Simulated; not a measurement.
One start relaxed at several levels (unnamed code in def2-TZVP; correlated levels with the program's default frozen cores; the program runs unrestricted): CrO, multiplicity 7.

```xyz
2

Cr    -0.0095     0.0213    -0.9123
O      0.0095    -0.0213     0.9123
```
Charge 0, spin multiplicity 7.

MP2 started from a stationary point reached with r2SCANh/def2-TZVP. Bonds are judged by distance (1.2 times the sum of covalent radii, 1.32 for bridging hydrogen, 1.5 where pieces are held stiffly; atoms across a flat four-ring of two O, N, S or halogen bridges, and doubly bridged s-block atoms, are not joined).

The multiplicity alone is fixed; the levels may sit in different spatial states. CCSD(T) was run as well and is left out as doubtful (T1 = 0.069).

```csv
level,first stationary point,lowering from it (kcal/mol),final structure,point group,Cr–O bonds (Å),lowest mode (cm⁻¹),"rough cost (core-s, shared machine)"
r2SCANh,minimum,0.0,same bonds,C∞v,1.881,626,40
CAM-B3LYP,minimum,0.0,same bonds,C∞v,1.892,612,50
MP2,minimum,0.0,same bonds,C∞v,1.853,682,70 (from a pre-relaxed start)
```

r2SCANh: At this level the state lies 30.1 kcal/mol above the end found at multiplicity 5, a state with doubts of its own.
r2SCANh: At the end point <S²> = 12.02.
CAM-B3LYP: At this level the state lies 29.4 kcal/mol above the end found at multiplicity 5, a state with doubts of its own.
CAM-B3LYP: At the end point <S²> = 12.01.
MP2: At this level the state lies 13.7 kcal/mol above the end found at multiplicity 5, a state with doubts of its own.
MP2: At the end point <S²> of the reference = 12.01.
MP2: Frozen core orbitals: 6, fewer than the noble-gas cores hold.
